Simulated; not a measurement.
The structure below was handed to an optimiser as a first guess. GeH3(tBu) (intended: SMILES C[C](C)(C)[GeH3]), positions of Ge1 and C5 exchanged.

```xyz
17

Ge    -1.4139    -0.0042    -0.7054
C     -0.0607    -0.1351    -0.0149
C     -0.2452    -0.7590     1.3641
C      0.8630    -1.0101    -0.8552
C      0.7568     1.6850     0.1876
H      2.0112     1.6485     1.0098
H      1.1207     2.2832    -1.1394
H     -0.1795     2.6473     0.8584
H     -0.7037    -1.7446     1.2826
H      0.7150    -0.8691     1.8662
H     -0.8871    -0.1346     1.9862
H      1.8412    -1.0997    -0.3838
H      0.9989    -0.5816    -1.8475
H      0.4468    -2.0108    -0.9697
H     -1.3026     0.4682    -1.6814
H     -2.0921     0.6006    -0.1058
H     -1.8688    -0.9842    -0.8518
```
Charge 0, spin multiplicity 1.

Method: PBE0/def2-TZVP, restricted.

After 11 energy evaluations the energy has fallen by 464.5 kcal/mol and it is the intended molecule with like atoms exchanged. Against the start: Newly counted as bonds: C2–C5 (2.01 → 1.53 Å), C5–H6 (1.50 → 1.10 Å), C5–H7 (1.50 → 1.09 Å), C5–H8 (1.50 → 1.09 Å). The end point (C3v): minimum.

Final geometry:
Bonds (Å): Ge1–C2 1.982, Ge1–H15 1.542, Ge1–H16 1.542, Ge1–H17 1.542, C2–C3 1.525, C2–C4 1.525, C2–C5 1.525, C3–H9 1.094, C3–H10 1.097, C3–H11 1.094, C4–H12 1.097, C4–H13 1.094, C4–H14 1.094, C5–H6 1.097, C5–H7 1.094, C5–H8 1.094; angles (°): C2–Ge1–H15 110.3, C2–Ge1–H16 110.3, C2–Ge1–H17 110.3, H15–Ge1–H16 108.6, H15–Ge1–H17 108.6, H16–Ge1–H17 108.6, Ge1–C2–C3 109.0, Ge1–C2–C4 109.0, Ge1–C2–C5 108.9, C3–C2–C4 110.0, C3–C2–C5 110.0, C4–C2–C5 110.0, C2–C3–H9 111.9, C2–C3–H10 110.1, C2–C3–H11 111.9, H9–C3–H10 107.4, H9–C3–H11 107.9, H10–C3–H11 107.4, C2–C4–H12 110.1, C2–C4–H13 111.9, C2–C4–H14 111.9, H12–C4–H13 107.4, H12–C4–H14 107.4, H13–C4–H14 107.9, C2–C5–H6 110.1, C2–C5–H7 111.9, C2–C5–H8 111.9, H6–C5–H7 107.4, H6–C5–H8 107.4, H7–C5–H8 107.9.

The multiplicity was held at 1; other spin states were not compared, and one may lie lower. Bonds are judged by distance (1.2 times the sum of covalent radii, 1.32 for bridging hydrogen, 1.5 where pieces are held stiffly; atoms across a flat four-ring of two O, N, S or halogen bridges, and doubly bridged s-block atoms, are not joined).
